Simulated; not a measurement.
Problem. The mean radii <r> (bohr) of the occupied orbitals of an atom or ion are listed with their occupations. All-electron calculation, scalar-relativistic Kohn-Sham, PBE, spin-polarised, spherical densities, finite nucleus; Fermi nuclear charge, rms radius of each element as measured or else 0.836 A^(1/3) + 0.57 fm. Program: a radial shooting solver on a logarithmic mesh with Libxc functionals.

| orbital | occ. | <r> |
|---|---|---|
| 1s down | 1 | 0.01105 |
| 1s up | 1 | 0.01105 |
| 2s up | 1 | 0.04635 |
| 2s down | 1 | 0.04635 |
| 2p up | 3 | 0.04520 |
| 2p down | 3 | 0.04520 |
| 3s up | 1 | 0.1202 |
| 3s down | 1 | 0.1202 |
| 3p up | 3 | 0.1279 |
| 3p down | 3 | 0.1279 |
| 3d up | 5 | 0.1173 |
| 3d down | 5 | 0.1173 |
| 4s up | 1 | 0.2572 |
| 4s down | 1 | 0.2572 |
| 4p up | 3 | 0.2835 |
| 4p down | 3 | 0.2835 |
| 4d up | 5 | 0.2927 |
| 4d down | 5 | 0.2927 |
| 4f up | 7 | 0.2805 |
| 4f down | 7 | 0.2805 |
| 5s up | 1 | 0.5155 |
| 5s down | 1 | 0.5155 |
| 5p up | 3 | 0.5895 |
| 5p down | 3 | 0.5895 |
| 5d up | 5 | 0.6747 |
| 5d down | 5 | 0.6746 |
| 6s up | 1 | 1.109 |
| 6s down | 1 | 1.107 |
| 6p up | 3 | 1.399 |
| 6p down | 3 | 1.395 |
| 5f up | 7 | 0.8963 |
| 5f down | 7 | 0.8937 |
| 7s up | 1 | 2.734 |
| 7s down | 1 | 2.749 |
| 6d up | 1 | 2.127 |
| 6f up | 1 | 7.717 |

Name the element and its charge. Open shells, if any, are filled with parallel spins first.

Solution. Z = 105, dubnium, charge +1: Db+ in [Rn] 5f14 6d1 7s2 6f1. The 1s radius gives Z: for a bare nucleus <r> = (2 gamma + 1)/(2Z) with gamma = sqrt(1 - (Z/c)^2), 0.01088 bohr for Z = 105, and screening makes it slightly larger (0.01105 here). The occupations add up to 104, and the charge is Z minus that.

The calculation behind this took 0.47 s on one thread (processor not recorded).
